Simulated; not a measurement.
Mulliken charges of `[CH3][In]([SH])[SH]` from ωB97M-V/def2-TZVPP (PBE0-D4/def2-TZVP geometry).

```tsv
atom	x (Å)	y (Å)	z (Å)	charge (e)
C1	0.741	0.867	1.227	-0.575
In2	-0.318	-0.330	-0.193	0.628
S3	-2.014	-1.890	0.430	-0.363
S4	0.052	-0.267	-2.554	-0.356
H5	0.377	0.664	2.233	0.145
H6	0.594	1.922	0.992	0.137
H7	1.806	0.639	1.171	0.137
H8	-2.251	-2.276	-0.835	0.127
H9	1.012	0.670	-2.472	0.118
```

By hand: the dipole of these point charges (1 e Å = 4.8032 D).

Σ q r = (0.304, 0.313, 0.149) e Å, of length 0.461 e Å = 2.21 D.

How does the dipole of the full density compare? (An estimate is asked.)

The calculation gave: (0.314, 0.329, 0.204) e Å, 2.39 D; the point charges give 0.92 times that, at 5° from its direction.

Point charges leave out the atoms' own dipoles, such as those of lone pairs, and Mulliken's split depends on the basis, so the close match here is no proof of good charges.

Wall times of runs on this molecule (9 atoms): PBE0-D4/def2-TZVPP single point, 3.8 s; PBE0-D4/def2-TZVP vibrational analysis, 2.8 min. They ran on 4 threads of Intel Xeon Platinum 8375C. The hosts were shared with other jobs. The program was a development build.
